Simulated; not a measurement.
Consider the formal exchange of groups at a Te–C bond: `BNC[TeH]` + `C1[O][AlH][SiH2]1` → `[TeH]C1[O][AlH][SiH2]1` + `BNC`.

Calculated with an electronic-structure code (gas phase, PBE0-D4/def2-TZVP geometries, no zero-point term in ΔE). CBS: MP2 limit from def2 TZ/QZ plus the TZ coupled-cluster correction, frozen cores. Functionals use def2-TZVPP. def2 core potentials past Kr. For Te outer-core shells are correlated without core-valence functions, which leaves a few kJ/mol of doubt a bond. Each species was taken in one conformer, which may not be the lowest.

| level | ΔE (eV) |
| --- | --- |
| PBE | -0.08 |
| HF/def2-QZVPP | -0.02 |

(1) What does CCSD(T)/CBS give? (An estimate is asked.)

Largest T1 diagnostic among the species: 0.016.

Answers

(1) Computed: -0.13 eV. The listed levels differ from it by 0.05, 0.11 eV.

The D4 term adds −0.06 eV with B3LYP and −0.03 eV with PBE0; it sums over pairs of atoms, weighted by their polarisabilities, and B3LYP, whose exchange is more repulsive, gets the larger term. In def2-TZVPP, CCSD(T) changes the Hartree–Fock value by −0.08 eV (the triples alone add −0.02 eV) and MP2 changes it by −0.12 eV.

B3LYP here is the variant with VWN-RPA as its local correlation; programs differ in this.

CCSD(T)/CBS has its own doubt, a few kJ/mol and more with outer-core shells, so smaller differences from it don't rank the levels.

Wall times of runs on species here (9 to 10 atoms): PBE0-D4/def2-TZVPP single point (4 runs), 0.85 to 4.9 s each; MP2/def2-QZVPP single point (4 runs), 4.6 to 29 s each; PBE0-D4/def2-TZVP vibrational analysis (2 runs), 28 to 83 s each; CCSD(T)/def2-TZVPP single point (4 runs), 10 s to 5 min each. They ran on 2 to 4 threads of various Arm Neoverse and Intel Xeon processors. The hosts were shared, and the program was a development build.
